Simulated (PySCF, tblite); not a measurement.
Isomers of C4H4FN3O, one GFN2-xTB conformer each. Single-point energies are computed at PBE0/pcSseg-1 (PySCF, gas phase, no added dispersion term), electronic only.

```csv
SMILES,GFN2-xTB relative energy (kJ/mol)
CC(=O)n1nncc1F,0.0
COc1nnncc1F,73.3
```

Conformers: `[CH3:1][C:2](=[O:3])[n:4]1[n:5][n:6][cH:7][c:8]1[F:9]` with C1–C2–N4–N5 0°; `[CH3:1][O:2][c:3]1[n:4][n:5][n:6][cH:7][c:8]1[F:9]` with C1–O2–C3–N4 0°.

Problem. What does PBE0/pcSseg-1 give for the same structures?

Solution. 
```json
{"SMILES": "CC(=O)n1nncc1F", "PBE0/pcSseg-1 E (Eh)": "-493.51705", "PBE0/pcSseg-1 (kJ/mol)": "0.0", "GFN2-xTB (kJ/mol)": "0.0", "point group": "Cs"}
{"SMILES": "COc1nnncc1F", "PBE0/pcSseg-1 E (Eh)": "-493.47473", "PBE0/pcSseg-1 (kJ/mol)": "111.1", "GFN2-xTB (kJ/mol)": "73.3", "point group": "Cs"}
```

Both levels put the same isomer lowest. As drawn, the lower has a C=O bond and a C(=O)–N unit, which the higher lacks.

Problem. Which frontier levels, dipoles and rotational constants go with these structures?

Solution. 
```tsv
SMILES	HOMO (eV, PBE0/pcSseg-1)	LUMO (eV)	dipole (D)	A, B, C (MHz)
CC(=O)n1nncc1F	-8.13	-1.91	0.39	2723, 1705, 1055
COc1nnncc1F	-7.36	-1.79	3.05	2558, 1691, 1025
```

Problem. What happens when harmonic zero-point energies from GFN2-xTB frequencies are added?

Solution. 
| SMILES | ZPE (kJ/mol) | electronic (kJ/mol) | with ZPE (kJ/mol) |
| --- | --- | --- | --- |
| CC(=O)n1nncc1F | 224.4 | 0.0 | 0.0 |
| COc1nnncc1F | 222.8 | 111.1 | 109.5 |

The zero-point energies span 1.6 kJ/mol. The order is unchanged.

Wall times with 13 atoms in the input: PBE0/pcSseg-1 NMR shielding in PySCF (2 runs), 21 to 22 s each. They ran on one thread of Arm Neoverse V1 or Arm Neoverse V2. Each time covers all that its run computed. The hosts were shared with other jobs.
